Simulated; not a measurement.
Consider the ligand exchange at a Zn–O bond: `C[O][Zn][Cl]` + HBr → `[Cl][Zn][Br]` + CH₃OH.

Program: an electronic-structure code. Geometries: PBE0-D4/def2-TZVP. ΔE: electronic, gas phase. CCSD(T)/CBS is the MP2 limit (def2-TZVPP, def2-QZVPP) plus CCSD(T) − MP2 in def2-TZVPP, frozen cores. This one scheme is used for every species. Functionals use def2-TZVPP. B3LYP here is the variant with VWN-RPA as its local correlation; programs differ in this. HSE06 is defined as in plane-wave codes. For Br outer-core shells are correlated without core-valence functions, which leaves a few kJ/mol of doubt a bond. Scalar relativity is left out up to krypton. One conformer a species, not always the lowest.

`C[O][Zn][Cl]`:

Cartesian coordinates in Å:
```
C -0.900 0.550 -0.359
O 0.442 0.645 0.036
Zn 1.478 -0.684 0.555
Cl 2.822 -2.145 1.189
H -1.253 1.554 -0.619
H -1.039 -0.088 -1.241
H -1.551 0.169 0.439
```

HBr:

Z-matrix (Å, degrees):
```
Br
H 1 1.420
```

`[Cl][Zn][Br]`:

```xyz
3

Cl   -0.258    1.626    1.354
Zn   -0.005    0.034    0.028
Br    0.263   -1.660   -1.382
```

CH₃OH:

```xyz
6

C     0.188    0.302    0.011
O    -0.205   -0.995    0.396
H     1.000    0.601    0.675
H    -0.623    1.033    0.115
H     0.562    0.337   -1.020
H    -0.922   -1.278   -0.176
```

```csv
level,ΔE (kcal/mol),difference from CCSD(T)/CBS
LDA (SPW92),-25.7,3.5
PBE-D4,-26.8,2.4
revPBE-D4,-26.4,2.8
BLYP-D4,-25.0,4.2
r2SCAN-D4,-27.8,1.4
B97M-V,-27.1,2.1
PBE0-D4,-29.8,-0.6
B3LYP-D4,-27.7,1.5
r2SCANh-D4,-28.9,0.3
r2SCAN0-D4,-30.4,-1.2
BHLYP-D4,-30.9,-1.7
CAM-B3LYP-D4,-27.4,1.8
ωB97X-V,-28.4,0.8
ωB97M-V,-29.1,0.1
B2PLYP,-27.6,1.6
PBE-QIDH,-30.0,-0.8
PBE,-27.0,2.2
revPBE,-27.3,1.9
r2SCAN,-27.9,1.3
PBE0,-30.0,-0.8
B3LYP,-28.0,1.2
r2SCANh,-29.0,0.2
r2SCAN0,-30.5,-1.3
HSE06,-30.0,-0.8
BHLYP,-30.9,-1.7
CAM-B3LYP,-27.6,1.6
LC-ωPBE,-28.2,1.0
RPA@PBE/def2-TZVPP,-24.8,4.4
MP2/def2-SVP,-27.4,1.8
CCSD(T)/def2-SVP,-26.9,2.3
HF/def2-TZVPP,-34.7,-5.5
MP2/def2-TZVPP,-27.1,2.1
CCSD/def2-TZVPP,-28.0,1.2
CCSD(T)/def2-TZVPP,-27.1,2.1
HF/def2-QZVPP,-34.3,-5.1
MP2/def2-QZVPP,-28.1,1.1
SCS-MP2/def2-QZVPP,-27.9,1.3
HF/CBS(def2),-34.2,-5.0
MP2/CBS(def2),-29.1,0.1
CCSD/CBS(def2),-30.1,-0.9
CCSD(T)/CBS,-29.2,0
```

Largest T1 diagnostic among the species: 0.015.

At CCSD(T), def2-SVP lies +2.3 kcal/mol from the extrapolated value and def2-TZVPP +2.1 kcal/mol. From r2SCAN to r2SCAN0 (25 % exact exchange), in def2-TZVPP and without D4, ΔE moves by −2.6 kcal/mol.

Wall times of runs on species here (2 to 7 atoms): CCSD(T)/def2-SVP single point (2 runs), 0.45 to 0.55 s each on 2 threads; LC-wPBE/def2-TZVPP single point (3 runs), 0.55 to 1.6 s each on 2 to 4 threads; CAM-B3LYP-D4/def2-TZVPP single point (4 runs), 0.53 to 2.1 s each on 2 to 4 threads; r2SCAN0-D4/def2-TZVPP single point (4 runs), 0.9 to 3.3 s each on 2 to 4 threads; B97M-V/def2-TZVPP single point (4 runs), 1.4 to 4.8 s each on 2 to 4 threads; CCSD(T)/def2-QZVPP single point (2 runs), 6.5 to 87 s each on 2 threads. They ran on various AMD EPYC and Arm Neoverse processors (where recorded). Some hosts were shared with other jobs. The program was a development build.
